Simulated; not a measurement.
Program: an electronic-structure code. Geometries: PBE0-D4/def2-TZVP. ΔE: electronic, gas phase. CCSD(T)/CBS is the MP2 limit (def2-TZVPP, def2-QZVPP) plus CCSD(T) − MP2 in def2-TZVPP, frozen cores. This one scheme is used for every species. Functionals use def2-TZVPP. B3LYP here is the variant with VWN-RPA as its local correlation; programs differ in this. For Ga outer-core shells are correlated without core-valence functions, which leaves a few kJ/mol of doubt a bond. Scalar relativity is left out up to krypton. Each species was taken in one conformer, which may not be the lowest.

Consider the β-hydride elimination: `C[CH2][Ga]1[O][SiH2]1` → `[O]1[SiH2][GaH]1` + `C=C`.

CCSD(T)/CBS gives +34.2 kcal/mol.

**Question.** Another level gave +33.1 kcal/mol. Which?
A. SCS-MP2/def2-TZVPP
B. B3LYP/def2-TZVPP
C. MP2/def2-TZVPP
D. B3LYP-D4/def2-TZVPP

**Answer.** A. SCS-MP2/def2-TZVPP 33.1, B3LYP-D4 31.7, MP2/def2-TZVPP 36.5, B3LYP 28.3 kcal/mol.

Largest T1 diagnostic among the species: 0.017.

In def2-TZVPP, CCSD(T) changes the Hartree–Fock value by +8.5 kcal/mol (the triples alone add +0.6 kcal/mol) and MP2 changes it by +12.0 kcal/mol. The D4 term adds +3.4 kcal/mol with B3LYP and +1.9 kcal/mol with PBE0; it sums over pairs of atoms, weighted by their polarisabilities, and B3LYP, whose exchange is more repulsive, gets the larger term.

CCSD(T)/CBS has its own doubt, a few kJ/mol and more with outer-core shells, so smaller differences from it don't rank the levels.

Wall-clock times of runs on species here (6 to 12 atoms): PBE0-D4/def2-TZVPP single point (3 runs), 0.5 to 5.5 s each on 2 to 4 threads; PBE0-D4/def2-TZVP vibrational analysis (2 runs), 12 to 54 s each on 2 threads. They ran on various AMD EPYC, Arm Neoverse and Intel Xeon processors. The hosts were shared, and the program was a development build.
